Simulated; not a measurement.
Values are calculated unless marked as measured or tabulated.
The californium ion Cf92+, 6 electrons, occupied as [He] 2s2 2p2. Code: a radial shooting solver on a logarithmic mesh with Libxc functionals. Model: non-relativistic Kohn-Sham, LB94 model potential, spin-polarised, spherical densities, point nucleus; open shells are filled with parallel spins first (spin-orbit coupling, left out, can overturn this in heavy ions); relativity is left out, which matters for an element this heavy.

Unscreened Slater integrals over Kohn-Sham orbitals (hartree). They are taken over the spin-up orbitals.

integral    value
F0(2p,2p)  17.319
F2(2p,2p)  8.3574
F0(2p,2s)  15.516
G1(2p,2s)  8.4979
F0(2p,1s)  23.222
G1(2p,1s)  4.7543
F0(2s,2s)  14.424
F0(2s,1s)  20.139
G0(2s,1s)  2.0682
F0(1s,1s)  60.955

Derived for the open shells (J is the average intra-shell exchange parameter used in DFT+U). 2p: J = F2/5 = 1.671 hartree.

Cost: the run behind this needed 0.08 s of wall time on one thread (processor not recorded).
